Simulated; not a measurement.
All-electron atom: Cm II in [Rn] 5f9 (not the ground configuration). Calculated with a radial shooting solver on a logarithmic mesh with Libxc functionals: Dirac Kohn-Sham, exchange-only LDA, spin-unpolarised, spherical densities, finite nucleus; open shells fill j = l - 1/2 first; Fermi nuclear charge, rms radius 5.8153 fm.

Unscreened Slater integrals over Kohn-Sham orbitals (hartree). Large and small components are both included.

integral           value
F0(5f7/2,5f7/2)  0.64031
F2(5f7/2,5f7/2)  0.29938
F4(5f7/2,5f7/2)  0.19075
F6(5f7/2,5f7/2)  0.13854
F0(5f7/2,5f5/2)  0.66006
F2(5f7/2,5f5/2)  0.31060
F4(5f7/2,5f5/2)  0.19838
G2(5f7/2,5f5/2)  0.31012
G4(5f7/2,5f5/2)  0.19816
G6(5f7/2,5f5/2)  0.14409
F0(5f7/2,6p3/2)  0.53527
F2(5f7/2,6p3/2)  0.23356
G2(5f7/2,6p3/2)  0.16519
G4(5f7/2,6p3/2)  0.11784
F0(5f7/2,6p1/2)  0.59904
G4(5f7/2,6p1/2)  0.15392
F0(5f5/2,5f5/2)  0.68103
F2(5f5/2,5f5/2)  0.32303
F4(5f5/2,5f5/2)  0.20691
F0(5f5/2,6p3/2)  0.54700
F2(5f5/2,6p3/2)  0.23518
G2(5f5/2,6p3/2)  0.16069
G4(5f5/2,6p3/2)  0.11564
F0(5f5/2,6p1/2)  0.61454
G2(5f5/2,6p1/2)  0.21780
F0(6p3/2,6p3/2)  0.49052
F2(6p3/2,6p3/2)  0.26541
F0(6p3/2,6p1/2)  0.52912
G2(6p3/2,6p1/2)  0.26521
F0(6p1/2,6p1/2)  0.58236

The run behind this took 0.21 s of wall time on one thread of Intel Xeon Platinum 8375C. The host was shared, so the time is rough.
